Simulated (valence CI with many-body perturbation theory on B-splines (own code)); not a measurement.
**Ds²⁹⁺: calculated level list**

Calculated by configuration interaction combined with many-body perturbation theory (CI+MBPT): three valence electrons over a frozen Dirac-Fock core [Xe] 4f14 5d10, a basis of 7 s, 7 p, 7 d, 7 f, 4 g, 2 h functions for each j, with the one-electron correlation potential Σ1, the two-electron term Σ2, the three-electron term Σ3, Breit, model QED; selected CI, second order for the rest, scaled by the run's own slope (own B-spline code, finite nucleus).

No measured spectrum was set against this ion. As an estimate, large intervals hold to a few tenths of a per cent, small ones and those within an open d or f shell to about a per cent. Excitations out of the core, of the other parity, are not computed and may begin above about 154 eV (a cautious bound); beyond it only levels of the ground parity were kept, without lifetimes. The start configuration was taken from a lighter ion of the sequence.

Levels 91 to 135 of 178, with energies above the lowest level, (5f5/2^3) J=9/2. "Leading %" is the weight of the configuration and term that name the level; weights of strongly mixed levels are sums over their largest components and can fall short. In the jj column 3d3/2^4 stands for four electrons in 3d with j = 3/2. Lifetimes count E1, E2, E3, M1 and M2 decay at the calculated energies, and are blank where another channel may lead or the interval is too uncertain; long ones can be off by a factor of two.

```tsv
No.	Configuration	Term	J	E (cm⁻¹)	Leading %	Lifetime	g	Leading jj
91	5f2 6p	2F°	7/2	597310	33	58.3 ps	1.191	5f7/2^2 6p1/2 (100 %)
92	5f2 6p	2G°	9/2	603500	35	58.5 ps	1.084	5f7/2^2 6p1/2 (100 %)
93	5f2 6p	2I°	13/2	604130	37	58.3 ps	1.069	5f7/2^2 6p1/2 (92 %)
94	5f 6s 6p	2G	9/2	614790	39	130 ps	1.191	5f7/2 6s 6p1/2 (99 %)
95	5f 6s 6p	2D	5/2	619410	41	123 ps	1.060	5f7/2 6s 6p1/2 (98 %)
96	5f 6s 6p	2G	7/2	620500	45	113 ps	1.058	5f7/2 6s 6p1/2 (99 %)
97	5f2 6p	2P°	3/2	622130	30	58.0 ps	1.333	5f7/2^2 6p1/2 (98 %)
98	5f2 6p	2F°	5/2	625440	38	58.5 ps	1.095	5f7/2^2 6p1/2 (98 %)
99	6s2 6p	2P°	1/2	631810	80	391 ps	0.662	6s^2 6p1/2 (80 %)
100	5f2 6p	2P°	1/2	681110	67	64.8 ps	0.662	5f7/2^2 6p1/2 (76 %)
101	5f 6p2	2F°	5/2	955690	41	24.3 ps	0.852	5f5/2 6p1/2^2 (99 %)
102	5f 6p2	2F°	7/2	1024500	36	23.9 ps	1.142	5f7/2 6p1/2^2 (99 %)
103	6s 6p2	4P	1/2	1028600	51	67.4 ps	2.090	6s 6p1/2^2 (99 %)
104	5f2 6p	4H°	7/2	1065800	36	3.48 ps	0.868	5f5/2^2 6p3/2 (99 %)
105	5f2 6p	2H°	9/2	1068300	33	3.57 ps	0.917	5f5/2^2 6p3/2 (98 %)
106	5f2 6p	4G°	5/2	1080000	72	3.35 ps	0.671	5f5/2^2 6p3/2 (99 %)
107	5f2 6p	2I°	11/2	1080200	37	3.70 ps	0.995	5f5/2^2 6p3/2 (97 %)
108	5f2 6p	4D°	1/2	1083000	67	3.40 ps	0.256	5f5/2^2 6p3/2 (98 %)
109	5f2 6p	4F°	3/2	1083800	30	3.47 ps	0.891	5f5/2^2 6p3/2 (97 %)
110	5f2 6p	2G°	7/2	1094500	28	3.59 ps	1.002	5f5/2^2 6p3/2 (96 %)
111	5f2 6p	4F°	5/2	1097200	35	3.50 ps	0.973	5f5/2^2 6p3/2 (92 %)
112	5f2 6p	4G°	9/2	1126200	42	3.53 ps	1.051	5f5/2 5f7/2 6p3/2 (100 %)
113	5f2 6p	4H°	11/2	1127100	42	3.60 ps	1.077	5f5/2 5f7/2 6p3/2 (98 %)
114	5f2 6p	4D°	3/2	1132700	39	3.51 ps	1.310	5f5/2^2 6p3/2 (67 %)
115	5f2 6p	4I°	13/2	1134000	68	3.67 ps	1.113	5f5/2 5f7/2 6p3/2 (98 %)
116	5f2 6p	4G°	7/2	1137700	38	3.46 ps	1.038	5f5/2 5f7/2 6p3/2 (99 %)
117	5f2 6p	2F°	7/2	1139300	33	3.52 ps	1.089	5f5/2 5f7/2 6p3/2 (98 %)
118	5f2 6p	4G°	11/2	1139700	39	3.64 ps	1.115	5f5/2 5f7/2 6p3/2 (95 %)
119	5f2 6p	2D°	3/2	1139900	33	3.48 ps	1.130	5f5/2 5f7/2 6p3/2 (81 %)
120	5f 6s 6p	4F	7/2	1141300	40	361 ps	1.132	5f5/2 6s 6p3/2 (99 %)
121	5f2 6p	2F°	5/2	1141700	37	3.44 ps	1.061	5f5/2 5f7/2 6p3/2 (99 %)
122	5f2 6p	2G°	9/2	1141900	29	3.53 ps	1.138	5f5/2 5f7/2 6p3/2 (98 %)
123	5f 6s 6p	4F	5/2	1142900	49	72.4 ps	1.037	5f5/2 6s 6p3/2 (100 %)
124	5f2 6p	2F°	5/2	1145200	34	3.54 ps	1.042	5f5/2 5f7/2 6p3/2 (96 %)
125	5f2 6p	4G°	9/2	1145300	44	3.62 ps	1.104	5f5/2 5f7/2 6p3/2 (98 %)
126	5f 6s 6p	4D	3/2	1150000	60	115 ps	0.903	5f5/2 6s 6p3/2 (100 %)
127	5f2 6p	2S°	1/2	1152400	39	3.51 ps	1.503	5f5/2 5f7/2 6p3/2 (98 %)
128	5f2 6p	2G°	7/2	1153700	31	3.48 ps	1.043	5f5/2 5f7/2 6p3/2 (98 %)
129	5f2 6p	2I°	13/2	1156000	64	3.61 ps	1.066	5f5/2 5f7/2 6p3/2 (97 %)
130	5f 6s 6p	4G	9/2	1156200	49	8.99 ns	1.166	5f5/2 6s 6p3/2 (95 %)
131	5f 6s 6p	4D	1/2	1156500	100	25.8 ns	-0.006	5f5/2 6s 6p3/2 (100 %)
132	5f2 6p	2H°	11/2	1158100	43	3.49 ps	1.070	5f5/2 5f7/2 6p3/2 (93 %)
133	5f2 6p	2P°	3/2	1163700	36	3.54 ps	1.316	5f5/2 5f7/2 6p3/2 (85 %)
134	5f2 6p	4I°	15/2	1164900	57	3.71 ps	1.140	5f5/2 5f7/2 6p3/2 (79 %)
135	5f2 6p	4D°	7/2	1165800	46	3.57 ps	1.197	5f5/2 5f7/2 6p3/2 (96 %)
```

Where two levels of one J and parity lie close, their mixing, g and order are uncertain.

Timing: the calculation behind this needed 95 s (wall time) on one thread of Intel Xeon at 2.3 GHz. The host was shared with other jobs.
